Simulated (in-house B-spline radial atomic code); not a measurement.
# Ionising the dubnium ion Db²⁺ with different functionals

Computed with an all-electron radial atomic-structure program (B-spline basis): scalar-relativistic (spin-free X2C) Hamiltonian, Fermi nucleus of rms radius 5.95995 fm, spin-polarised at highest spin, spherical fractional occupations for the functionals, the average over the highest-spin determinants for Hartree-Fock. The ionisation energy is the difference of two self-consistent energies, [Rn] 5f14 6d2 7s1 → [Rn] 5f14 6d2, without Breit or QED terms; ε is the level of the shell that loses the electron (its least bound occupied spin orbital). There is no spin-orbit coupling in this Hamiltonian.

Hybrids are left out here: with spherical fractional occupations of an open shell their exact exchange keeps a self-interaction that integer-occupation calculations don't have.

| method | rung | ΔSCF (eV) | -ε(7s) (eV) |
| --- | --- | --- | --- |
| Hartree-Fock | Hartree-Fock | 23.61 | 23.86 |
| LDA VWN5 | LDA | 25.43 | 21.63 |
| LDA PW92 | LDA | 25.42 | 21.63 |
| LDA exchange-only | LDA | 24.65 | 20.90 |
| PBE | GGA | 25.12 | 21.39 |
| PBEsol | GGA | 25.18 | 21.46 |
| BLYP | GGA | 25.05 | 21.22 |
| RPBE | GGA | 25.00 | 21.31 |
| PW91 | GGA | 25.21 | 21.47 |
| BP86 | GGA | 25.27 | 21.54 |
| AM05 | GGA | 25.17 | 21.45 |
| OLYP | GGA | 24.82 | 21.16 |
| TPSS | meta-GGA | 24.90 | 21.30 |
| SCAN | meta-GGA | 25.54 | 21.92 |
| r2SCAN | meta-GGA | 25.05 | 21.69 |
| M06-L | meta-GGA | 24.47 | 21.08 |
| revTPSS | meta-GGA | 24.90 | 21.32 |

(1) How do they compare with the NIST value?

Answers

(1) NIST lists 23 eV ± 1.6 (tabulated theory, ground level to ground level). Errors run from +0.51 to +2.44 eV; all lie within about twice that uncertainty, so the table can't rank the methods. Hartree-Fock also lacks correlation.

Time and hardware: 17 timed runs behind this took 0.38 to 0.76 s of wall time each (median 0.42 s), on one thread (processor not recorded).
